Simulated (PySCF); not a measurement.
Predicted microwave data (PBE0/pcSseg-1 in PySCF (dipole) on a GFN2-xTB geometry, gas phase) for one isomer of C7H13N2P:

| Item | Value |
| --- | --- |
| Rotational constants | A = 2416, B = 762.8, C = 666.5 MHz |
| Dipole components | \|μa\| = 2.33 D, \|μb\| = 1.03 D, \|μc\| = 0.05 D |
| Inertial defect | -113.50 u·Å² |
| κ | -0.89 |

Question: Which structure is it? (One computed conformer of each.)
A. `[CH3:1][c:2]1[p:3][cH:4][n:5][n:6]1[CH2:7][CH:8]([CH3:9])[CH3:10]` with N5–N6–C7–C8 -94°, N6–C7–C8–C9 62°
B. `[CH3:1][CH2:2][n:3]1[cH:4][p:5][c:6]([N:7]([CH3:8])[CH3:9])[cH:10]1` with C1–C2–N3–C4 89°
C. `[CH3:1][C:2]([CH3:3])([CH3:4])[CH2:5][n:6]1[cH:7][p:8][cH:9][n:10]1` with C2–C5–N6–C7 93°
D. `[CH3:1][CH2:2][CH2:3][CH2:4][n:5]1[cH:6][p:7][c:8]([CH3:9])[n:10]1` with C1–C2–C3–C4 179°, C2–C3–C4–N5 65°, C3–C4–N5–C6 -99°
E. `CC1=NNC(C(C)(C)C)=P1`
F. `Cc1nn(C(C)(C)C)cp1`

Answer: E. It is Cc1n[nH]c(C(C)(C)C)p1, an asymmetric top, point group C1. The candidates at the same level (rigid rotor, commonest isotopes):

```csv
SMILES,A (MHz),B (MHz),C (MHz),μa (D),μb (D),μc (D),Δ (u·Å²),point group,rotor
CC(C)(C)Cn1cpcn1,2662,682.0,635.4,2.65,0.96,0.62,-135.52,C1,near-prolate asymmetric top
Cc1n[nH]c(C(C)(C)C)p1,2416,762.8,666.5,2.33,1.03,0.05,-113.50,C1,asymmetric top
CCn1cpc(N(C)C)c1,2118,740.4,582.1,1.86,2.69,0.71,-52.93,C1,asymmetric top
Cc1nn(C(C)(C)C)cp1,2109,808.8,673.9,2.71,0.02,0.00,-114.59,Cs,asymmetric top
Cc1pcnn1CC(C)C,2200,746.0,624.0,2.68,1.86,0.16,-97.24,C1,asymmetric top
CCCCn1cpc(C)n1,2017,615.4,590.8,2.34,0.11,0.93,-216.39,C1,near-prolate asymmetric top
```

`CCn1cpc(N(C)C)c1` has C 13 % too low; `Cc1pcnn1CC(C)C` has A 9 % too low; `CC(C)(C)Cn1cpcn1` has B 11 % too low; `CCCCn1cpc(C)n1` has B 19 % too low; `Cc1nn(C(C)(C)C)cp1` has A 13 % too low. No structure here is proved a minimum.

Cost: 6 timed runs behind this (PBE0/pcSseg-1 NMR shielding; inputs of 23 atoms) took 46 s to 1.7 min of wall time each (median 67 s), on one thread of various Arm Neoverse processors (where recorded). Some hosts were shared, so the times are rough.
